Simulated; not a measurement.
**Two structures, one formula**

Two relaxed structures of CBCl₂F, closed shell (PBE0-D4/def2-TZVP; forces vanish, vibrations not checked).

A:

```
5
angstrom
F 0.5491 -0.7191 2.0137
B 0.2315 -0.3031 0.8491
C -0.1140 0.1494 -0.4183
Cl -1.1579 -0.7742 -1.4297
Cl 0.4914 1.6471 -1.0148
```

B:

F1  (1.543, -0.748, -1.067)
B2  (-0.781, -0.381, -0.413)
C3  (0.495, 0.032, -0.795)
Cl4  (-2.329, -0.805, 0.047)
Cl5  (0.801, 1.715, -0.947)
(Å)

Computed with an electronic-structure code (basis: def2-TZVPP); correlated methods freeze the cores. B3LYP uses VWN-RPA correlation.

(1) Which structure is lower at CCSD(T), and by how much? (An estimate is asked for; the value comes from the calculation.)

No T1 diagnostic of these runs exceeds 0.014.

Answers

(1) Computed: A, by 60.7 kJ/mol (electronic energy, against the other). By their contacts, A is CBCl₂F ([F][B][C]([Cl])[Cl]) and B is CBCl₂F ([F][C]([Cl])[B][Cl]).

All methods give the same order:

```
   method  E(B) − E(A) (kJ/mol)
   PBE-D4                  53.5
r2SCAN-D4                  54.7
  PBE0-D4                  58.1
 B3LYP-D4                  60.5
  wB97M-V                  62.5
       HF                  68.3
      MP2                  69.4
     CCSD                  62.8
  CCSD(T)                  60.7
```

Labels in which every atom is bracketed show which atoms are joined, not bond orders.

For scale, one of the runs: CCSD(T)/def2-TZVPP, 177 basis functions, launched by `dft run in.yaml --threads 2 --pin off --events-out ev --progress --plain --max-ram 4352MiB`. The run took 17 s on 2 CPU threads of an Intel Xeon 6975P-C (shared host), with 1.7 GiB of host memory at its peak.
